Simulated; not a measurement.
The numbers below are computed, except where a source is named.
The praseodymium ion Pr3+, 56 electrons, occupied as [Xe] 4f2. Level of theory: scalar-relativistic Kohn-Sham, r2SCAN, spin-unpolarised, spherical densities, finite nucleus; meta-GGA in the generalised Kohn-Sham scheme; Fermi nuclear charge, rms radius 4.8919 fm (a radial shooting solver on a logarithmic mesh with Libxc functionals).

Normalised radial functions P(r) = r R(r), r in bohr:

r             3d       5s       5p
0.002243  0.0001   0.0687   0.0030
0.002967  0.0003   0.0843   0.0049
0.003926  0.0005   0.1017   0.0079
0.005195  0.0012   0.1199   0.0127
0.006818  0.0025   0.1363   0.0201
0.009021  0.0054   0.1485   0.0317
0.01194   0.0114   0.1504   0.0491
0.01567   0.0235   0.1355   0.0733
0.02073   0.0484   0.0952   0.1066
0.02743   0.0972   0.0243   0.1469
0.036     0.1850  -0.0703   0.1864
0.04764   0.3426  -0.1737   0.2123
0.06303   0.5976  -0.2393   0.1988
0.0834    0.9652  -0.2089   0.1190
0.1095    1.4018  -0.0544  -0.0287
0.1448    1.8287   0.1863  -0.2094
0.1916    2.0570   0.3500  -0.3101
0.2515    1.9305   0.2542  -0.2149
0.3328    1.4416  -0.1209   0.0899
0.4404    0.8095  -0.4847   0.4068
0.578     0.3333  -0.4388   0.4338
0.7648    0.0871   0.0961   0.0532
1.012     0.0132   0.7243  -0.5086
1.339     0.0010   0.9813  -0.8723
1.757     0.0000   0.7859  -0.8445
2.325     0.0000   0.4024  -0.5406
3.077     0.0000   0.1266  -0.2245
4.038     0.0000   0.0230  -0.0588
5.343     0.0000   0.0019  -0.0080

3d: eigenvalue -949.68 eV, 0 radial nodes, <r> = 0.248 bohr, 90 % of the charge inside 0.386 bohr. 5s: eigenvalue -66.653 eV, 4 radial nodes at r = 0.0296, 0.117, 0.308, 0.734 bohr, <r> = 1.48 bohr, 90 % of the charge inside 2.11 bohr. 5p: eigenvalue -47.634 eV, 3 radial nodes at r = 0.105, 0.310, 0.786 bohr, <r> = 1.68 bohr, 90 % of the charge inside 2.42 bohr.

Run time: the calculation behind this took 0.1 s of wall time on one thread (processor not recorded).
